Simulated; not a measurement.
The zinc ion Zn4+, configuration [Ar] 3d7.75 4p0.25 (fractional occupations, a model configuration). Method: scalar-relativistic Kohn-Sham, exchange-only PBE, spin-unpolarised, spherical densities, point nucleus; computed with a radial shooting solver on a logarithmic mesh with Libxc functionals.

Local quantities along the radius. ELF = 1/(1 + alpha^2) is the electron localisation function; alpha = (tau - tau_W)/tau_unif compares the Pauli kinetic energy density with that of the uniform gas. tau is taken from the large components.

```
   r/bohr * ELF (the largest magnitude, 1, reaches the edge; | marks zero)
 0.004207 |                                                      *
 0.005477 |                                                      *
 0.007132 |                                                      *
 0.009287 |                                                      *
  0.01209 |                                                      *
  0.01575 |                                                      *
   0.0205 |                                                      *
   0.0267 |                                                     *
  0.03477 |                                                   *
  0.04527 |                                           *
  0.05895 |                         *
  0.07676 |               *
  0.09995 |                     *
   0.1301 |                                    *
   0.1695 |                                           *
   0.2207 |                                      *
   0.2873 |                 *
   0.3741 |            *
   0.4833 |                               *
   0.6293 |                                         *
   0.8195 |                                       *
    1.067 |                          *
    1.389 |        *
    1.809 | *
    2.356 |*
    3.068 *
    3.994 *
    5.201 *
```

On this mesh the ELF has minima near r = 0.077, 0.33 bohr, which separate the shells, and maxima near 0.17 (0.81), 0.72 (0.77).

Self-consistent cycle (total energy in hartree, residual of the potential): 1: -1781.079880, 1e+01; 2: -1787.170674, 5e+00; 3: -1789.535046, 6e-01; 4: -1789.582938, 7e-01; 5: -1789.640224, 4e-02; 6: -1789.640482, 5e-03; 7: -1789.640485, 2e-03; 8: -1789.640484, 6e-04; 9: -1789.640484, 2e-04; 10: -1789.640484, 7e-06; 11: -1789.640484, 8e-07; 12: -1789.640484, 2e-07; 13: -1789.640484, 6e-09; 14: -1789.640484, 1e-10.

Cost: the calculation behind this took 0.11 s (wall time) on one thread (processor not recorded).
